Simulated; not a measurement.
Isolated molecules relaxed with PBE0-D4/def2-TZVP; ΔE leaves out vibrations. CCSD(T)/CBS adds triple-zeta CCSD(T) − MP2 to the extrapolated MP2 energy (def2 sets, frozen cores). Functionals use def2-TZVPP. Each species was taken in one conformer, which may not be the lowest.

Reaction (formal exchange of groups at a B–C bond): `BC#CBO` + `C1[SiH2][SiH2]1` → `BC1[SiH2][SiH2]1` + `C#CBO`

```tsv
level	ΔE (kcal/mol)
revPBE-D4	1.7
BLYP-D4	3.7
B97M-V	3.9
CAM-B3LYP-D4	2.5
B2PLYP	2.4
revPBE	3.9
RPA@PBE/def2-TZVPP	-0.1
MP2/def2-QZVPP	-2.0
```

(1) What does CCSD(T)/CBS give? (Estimate.)

Largest T1 diagnostic among the species: 0.016.

## Answers

(1) The program gave: -0.6 kcal/mol. The listed levels differ from it by 2.3, 4.3, 4.5, 3.1, 3.0, 4.5, 0.5, -1.4 kcal/mol.

Leaving LDA and LC-ωPBE aside and taking each functional with its dispersion term where it has one, the values, not all of them listed here, spread over 3.8 kcal/mol, from PBE-QIDH to B97M-V. LDA lies −2.4 kcal/mol from PBE without D4. In def2-TZVPP, CCSD(T) changes the Hartree–Fock value by −5.9 kcal/mol (the triples alone add −0.7 kcal/mol) and MP2 changes it by −7.4 kcal/mol. From BLYP to BHLYP (50 % exact exchange), in def2-TZVPP and without D4, ΔE moves by −1.4 kcal/mol.

CCSD(T)/CBS has its own doubt, a few kJ/mol and more with outer-core shells, so smaller differences from it don't rank the levels.

Wall-clock times of runs on species here (7 to 11 atoms): revPBE-D4/def2-TZVPP single point (4 runs), 1.3 to 3.2 s each; PBE0-D4/def2-TZVPP single point (4 runs), 1.7 to 4.5 s each; B97M-V/def2-TZVPP single point (4 runs), 6.5 to 15 s each; PBE0-D4/def2-TZVP vibrational analysis (4 runs), 57 s to 3.1 min each. They ran on 2 threads of various AMD EPYC and Arm Neoverse processors. The hosts were shared with other jobs. The program was a development build.
